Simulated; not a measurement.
One composition, many first guesses: SnF2. Multiplicity 1 throughout.

Method: PBE/def2-TZVP with def2 ECPs, restricted as run.

```json
[
 {"": "A", "start": "bent 150", "first stationary point": "minimum", "final structure": "same bonds, bent, 97°", "point group": "C2v", "ΔE (kcal/mol)": "0.0"},
 {"": "B", "start": "linear", "first stationary point": "saddle of order 2 (D∞h; linear; against the end: F–Sn 2.05 against 1.96 Å; sorted bond angles differing by up to 83°)", "final structure": "same bonds, bent, 97°", "point group": "C2v", "ΔE (kcal/mol)": "0.0"},
 {"": "C", "start": "bent 120", "first stationary point": "minimum", "final structure": "same bonds, bent, 97°", "point group": "C2v", "ΔE (kcal/mol)": "0.0"},
 {"": "D", "start": "bent 90", "first stationary point": "minimum", "final structure": "same bonds, bent, 97°", "point group": "C2v", "ΔE (kcal/mol)": "0.0"}
]
```

A symmetric start tends to keep its symmetry and may stop on a saddle point; such points were followed down their imaginary modes. ΔE is the electronic energy of the final structure above the lowest one found. Bonds are judged by distance (1.2 times the sum of covalent radii, 1.32 for bridging hydrogen, 1.5 where pieces are held stiffly; atoms across a flat four-ring of two O, N, S or halogen bridges, and doubly bridged s-block atoms, are not joined). These are local relaxations, not a global search.
